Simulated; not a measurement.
Isolated molecules relaxed with PBE0-D4/def2-TZVP; ΔE leaves out vibrations. CCSD(T)/CBS is the MP2 limit (def2-TZVPP, def2-QZVPP) plus CCSD(T) − MP2 in def2-TZVPP, frozen cores. This one scheme is used for every species. Functionals use def2-TZVPP. B3LYP here is the variant with VWN-RPA as its local correlation; programs differ in this. HSE06 is defined as in plane-wave codes. One conformer a species, not always the lowest. Close contacts that the SMILES don't draw, and that count in the energies: H···Al 1.90 Å in `C[Si]1([SiH3])[BH][AlH]1`.

`C[Si]1([SiH3])[BH][AlH]1` + H₂O → `C[Si]1(O)[BH][AlH]1` + SiH₄  (formal hydrolysis of the Si–Si bond)

`C[Si]1([SiH3])[BH][AlH]1`:

Z-matrix (Å, degrees):
```
Si
Si 1 2.313
Al 1 2.783 2 61.9
H 1 1.551 2 102.5 3 -4.9
H 1 1.489 2 119.9 3 109.2
H 1 1.487 2 119.3 3 -114.0
B 2 1.871 1 107.1 3 30.4
C 2 1.881 1 114.7 3 -155.9
H 3 1.586 1 114.1 2 146.1
H 7 1.192 2 132.3 1 176.7
H 8 1.091 2 109.5 1 173.6
H 8 1.093 2 110.8 1 -66.8
H 8 1.092 2 111.1 1 53.5
```

H₂O:

```xyz
3

O    -0.124   -0.315    0.193
H     0.767   -0.131   -0.114
H    -0.642    0.446   -0.079
```

`C[Si]1(O)[BH][AlH]1`:

```xyz
11

C    -0.506    0.585    1.179
Si    0.457   -0.633    0.123
O     1.122   -1.642    1.242
B     0.533   -0.566   -1.717
Al   -0.629    1.011   -1.747
H    -1.251    0.049    1.773
H     0.173    1.095    1.867
H    -1.048    1.371    0.633
H     1.664   -2.349    0.883
H     1.058   -1.205   -2.571
H    -1.575    2.285   -1.664
```

SiH₄:

Cartesian coordinates in Å:
```
Si 0.000 0.000 0.000
H -1.362 0.181 0.561
H 0.516 1.307 -0.478
H -0.055 -0.955 -1.135
H 0.902 -0.533 1.052
```

```json
{"level": "LDA (SPW92)", "ΔE (kcal/mol)": "-10.0", "difference from CCSD(T)/CBS": "1.8"}
{"level": "PBE-D4", "ΔE (kcal/mol)": "-8.7", "difference from CCSD(T)/CBS": "3.1"}
{"level": "revPBE-D4", "ΔE (kcal/mol)": "-8.9", "difference from CCSD(T)/CBS": "2.9"}
{"level": "BLYP-D4", "ΔE (kcal/mol)": "-15.8", "difference from CCSD(T)/CBS": "-4.0"}
{"level": "r2SCAN-D4", "ΔE (kcal/mol)": "-12.0", "difference from CCSD(T)/CBS": "-0.2"}
{"level": "B97M-V", "ΔE (kcal/mol)": "-11.5", "difference from CCSD(T)/CBS": "0.3"}
{"level": "PBE0-D4", "ΔE (kcal/mol)": "-8.8", "difference from CCSD(T)/CBS": "3.0"}
{"level": "B3LYP-D4", "ΔE (kcal/mol)": "-15.3", "difference from CCSD(T)/CBS": "-3.5"}
{"level": "r2SCANh-D4", "ΔE (kcal/mol)": "-11.9", "difference from CCSD(T)/CBS": "-0.1"}
{"level": "r2SCAN0-D4", "ΔE (kcal/mol)": "-11.7", "difference from CCSD(T)/CBS": "0.1"}
{"level": "HSE06-D4", "ΔE (kcal/mol)": "-8.8", "difference from CCSD(T)/CBS": "3.0"}
{"level": "CAM-B3LYP-D4", "ΔE (kcal/mol)": "-17.5", "difference from CCSD(T)/CBS": "-5.7"}
{"level": "ωB97X-V", "ΔE (kcal/mol)": "-13.8", "difference from CCSD(T)/CBS": "-2.0"}
{"level": "B2PLYP", "ΔE (kcal/mol)": "-16.2", "difference from CCSD(T)/CBS": "-4.4"}
{"level": "PBE-QIDH", "ΔE (kcal/mol)": "-11.0", "difference from CCSD(T)/CBS": "0.8"}
{"level": "PBE", "ΔE (kcal/mol)": "-9.8", "difference from CCSD(T)/CBS": "2.0"}
{"level": "revPBE", "ΔE (kcal/mol)": "-9.7", "difference from CCSD(T)/CBS": "2.1"}
{"level": "BLYP", "ΔE (kcal/mol)": "-17.6", "difference from CCSD(T)/CBS": "-5.8"}
{"level": "r2SCAN", "ΔE (kcal/mol)": "-12.3", "difference from CCSD(T)/CBS": "-0.5"}
{"level": "PBE0", "ΔE (kcal/mol)": "-9.8", "difference from CCSD(T)/CBS": "2.0"}
{"level": "B3LYP", "ΔE (kcal/mol)": "-17.0", "difference from CCSD(T)/CBS": "-5.2"}
{"level": "r2SCANh", "ΔE (kcal/mol)": "-12.2", "difference from CCSD(T)/CBS": "-0.4"}
{"level": "r2SCAN0", "ΔE (kcal/mol)": "-12.1", "difference from CCSD(T)/CBS": "-0.3"}
{"level": "HSE06", "ΔE (kcal/mol)": "-9.7", "difference from CCSD(T)/CBS": "2.1"}
{"level": "BHLYP", "ΔE (kcal/mol)": "-18.0", "difference from CCSD(T)/CBS": "-6.2"}
{"level": "CAM-B3LYP", "ΔE (kcal/mol)": "-18.6", "difference from CCSD(T)/CBS": "-6.8"}
{"level": "LC-ωPBE", "ΔE (kcal/mol)": "-12.2", "difference from CCSD(T)/CBS": "-0.4"}
{"level": "RPA@PBE/def2-TZVPP", "ΔE (kcal/mol)": "-14.2", "difference from CCSD(T)/CBS": "-2.4"}
{"level": "HF/def2-SVP", "ΔE (kcal/mol)": "-17.8", "difference from CCSD(T)/CBS": "-6.0"}
{"level": "MP2/def2-SVP", "ΔE (kcal/mol)": "-14.1", "difference from CCSD(T)/CBS": "-2.3"}
{"level": "CCSD/def2-SVP", "ΔE (kcal/mol)": "-13.4", "difference from CCSD(T)/CBS": "-1.6"}
{"level": "HF/def2-TZVPP", "ΔE (kcal/mol)": "-20.7", "difference from CCSD(T)/CBS": "-8.9"}
{"level": "MP2/def2-TZVPP", "ΔE (kcal/mol)": "-14.1", "difference from CCSD(T)/CBS": "-2.3"}
{"level": "SCS-MP2/def2-TZVPP", "ΔE (kcal/mol)": "-16.0", "difference from CCSD(T)/CBS": "-4.2"}
{"level": "CCSD/def2-TZVPP", "ΔE (kcal/mol)": "-14.3", "difference from CCSD(T)/CBS": "-2.5"}
{"level": "CCSD(T)/def2-TZVPP", "ΔE (kcal/mol)": "-13.0", "difference from CCSD(T)/CBS": "-1.2"}
{"level": "HF/def2-QZVPP", "ΔE (kcal/mol)": "-20.9", "difference from CCSD(T)/CBS": "-9.1"}
{"level": "HF/CBS(def2)", "ΔE (kcal/mol)": "-21.0", "difference from CCSD(T)/CBS": "-9.2"}
{"level": "MP2/CBS(def2)", "ΔE (kcal/mol)": "-12.9", "difference from CCSD(T)/CBS": "-1.1"}
{"level": "CCSD/CBS(def2)", "ΔE (kcal/mol)": "-13.0", "difference from CCSD(T)/CBS": "-1.2"}
{"level": "CCSD(T)/CBS", "ΔE (kcal/mol)": "-11.8", "difference from CCSD(T)/CBS": "0"}
```

Largest T1 diagnostic among the species: 0.016.

Leaving LDA and LC-ωPBE aside and taking each functional with its dispersion term where it has one, the values spread over 8.8 kcal/mol, from CAM-B3LYP-D4 to PBE-D4. At CCSD(T), def2-SVP lies −0.9 kcal/mol from the extrapolated value and def2-TZVPP −1.2 kcal/mol.

CCSD(T)/CBS has its own doubt, a few kJ/mol and more with outer-core shells, so smaller differences from it don't rank the levels.

Wall times of runs on species here (3 to 13 atoms): BLYP-D4/def2-TZVPP single point (4 runs), 0.2 to 3.3 s each on 2 to 4 threads; CCSD(T)/def2-SVP single point (4 runs), 0.15 to 4.8 s each on 2 to 4 threads; r2SCAN0-D4/def2-TZVPP single point (4 runs), 0.4 to 6 s each on 2 to 4 threads; LC-wPBE/def2-TZVPP single point (2 runs), 2.6 to 4 s each on 4 threads; PBE0-D4/def2-TZVP relaxation (4 runs), 0.8 to 44 s each on 2 to 4 threads; PBE0-D4/def2-TZVP vibrational analysis (4 runs), 0.8 s to 3.8 min each on 2 to 4 threads. They ran on Arm Neoverse V1 or Arm Neoverse V2 (where recorded). Some hosts were shared, so the times are rough. The program was a development build.
